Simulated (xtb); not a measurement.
xtb was given this input:
```
$ xtb mol.xyz --gfn 2 --chrg -1 --opt vtight --json

# file mol.xyz
6

C     -0.03458378    -1.03068983     0.04208137
C      0.73186536     0.05665629     0.01145773
C      0.14312713     1.37062128     0.01228279
H     -1.07929253    -0.94301090     0.00050464
H      0.46298515    -1.96741306    -0.01086343
N     -0.30722759     2.45646225    -0.00259322
```

### Question
What does this run give for the HOMO-LUMO gap, total energy at the end of the optimisation?

### Answer

```yaml
HOMO-LUMO gap: 2.08 eV
total_energy_at_the_end_of_the_optimisation: -10.429206 Ha
```
